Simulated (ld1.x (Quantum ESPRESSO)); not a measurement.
# Cutoff test, As (Z = 33), RRKJ

| Quantity | Value |
| --- | --- |
| Element | As |
| Generator | ld1.x (Quantum ESPRESSO) 7.5 |
| Type | norm-conserving RRKJ (Kleinman–Bylander form) |
| Functional | LDA (PZ) |
| Relativity | scalar-relativistic |
| Frozen core | [Ne] 3s2 |
| Valence charge | 21 |
| Reference configuration | 3p6 3d10 4s2 4p2.75 (charge +0.25) |
| Partial waves | 3p (bound): rc 0.75 bohr; 3d (bound): rc 1.25 bohr; 4s (bound): rc 1.45 bohr |
| Local potential | the s channel |
| Core correction | a·sin(br)/r model core inside 0.35 bohr |
| rho0 | 0.001 |

Occupied shells without a wave of their own: 4p. They enter only through the test configuration that unscreens the potential, and ld1.x also counts them in the model core charge.

The pseudo-atom Hamiltonian at the reference potential is diagonalised in spherical Bessel functions j_l(qr) that vanish at 20 bohr, with q² up to the cutoff. All-electron valence levels (Ry): 3p -9.9712, 4p -0.5335, 3d -3.1709, 4s -1.2335.

Question: How do the lowest levels (Ry) of each channel move with the cutoff, and are there ghosts?

Answer:

| cutoff (Ry) | p #1 | p #2 | d #1 | s #1 | f #1 | f #2 | Σ f·Δε (mRy) |
| --- | --- | --- | --- | --- | --- | --- | --- |
| 8 | -1.2046 | -0.0652 | 0.0065 | -1.1402 | 0.0762 | 0.1958 | 85380.3 |
| 25 | -4.4172 | -0.2746 | 0.0043 | -1.2253 | 0.0762 | 0.1958 | 65336.9 |
| 50 | -8.8230 | -0.3531 | -0.6067 | -1.2331 | 0.0762 | 0.1958 | 32560.1 |
| 100 | -9.9367 | -0.3631 | -3.1500 | -1.2335 | 0.0762 | 0.1958 | 417.0 |
| 180 | -9.9570 | -0.3633 | -3.1707 | -1.2335 | 0.0762 | 0.1958 | 87.8 |
| 400 | -9.9712 | -0.3635 | -3.1709 | -1.2335 | 0.0762 | 0.1958 | 0.0 |

Result: no extra level below or beside the all-electron valence levels (p, d, s, f tested); 10 mRy is reached at 260 Ry and 1 mRy at over 300 Ry.

The potential misses its own reference levels by up to 2.3 eV, so it is not fit for use. ld1.x takes every shell without a wave as core, so the model core holds the 4p electrons as well and exchange and correlation see them twice. This cancels in the reference configuration, but the file is broken for other ones, and its errors say nothing about a proper core correction. 4 of 9 tests not solved or not reliable.

Run time: the run behind this took 3 s (wall time) on one thread (processor not recorded).
